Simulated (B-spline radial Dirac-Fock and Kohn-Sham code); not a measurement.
**Magnetic form factor of the 5f shell of Bk**

System: atomic berkelium, configuration 1s2 2s2 2p6 3s2 3p6 3d10 4s2 4p6 4d10 4f14 5s2 5p6 5d10 5f7 6s2 6p6 6d2 7s2 (an excited configuration).

Method: configuration-average Dirac-Fock orbitals. Computed with a radial atomic solver. ⟨j_K⟩ is the integral of the 5f radial density with the spherical Bessel function j_K(4πsr), s = sin θ/λ.

```tsv
s (Å⁻¹)	⟨j0⟩	⟨j2⟩	⟨j4⟩	⟨j6⟩
0	1.0000	0.0000	0.0000	0.0000
0.05	0.9725	0.0109	0.0001	0.0000
0.1	0.8952	0.0408	0.0008	0.0000
0.15	0.7816	0.0821	0.0038	0.0001
0.2	0.6487	0.1260	0.0100	0.0006
0.25	0.5125	0.1649	0.0198	0.0019
0.3	0.3850	0.1940	0.0327	0.0042
0.35	0.2736	0.2113	0.0475	0.0077
0.4	0.1818	0.2169	0.0626	0.0126
0.45	0.1101	0.2125	0.0768	0.0185
0.5	0.0570	0.2002	0.0890	0.0252
0.6	-0.0039	0.1613	0.1052	0.0394
0.7	-0.0232	0.1162	0.1098	0.0522
0.8	-0.0202	0.0749	0.1045	0.0617
0.9	-0.0082	0.0424	0.0924	0.0670
1	0.0051	0.0195	0.0769	0.0682
1.1	0.0159	0.0053	0.0606	0.0659
1.2	0.0230	-0.0021	0.0452	0.0610
1.4	0.0268	-0.0040	0.0208	0.0467
1.6	0.0221	0.0014	0.0063	0.0315
```

Radial moments of the shell: ⟨r²⟩ = 1.518, ⟨r⁴⟩ = 4.589, ⟨r⁶⟩ = 26.90 in powers of bohr.
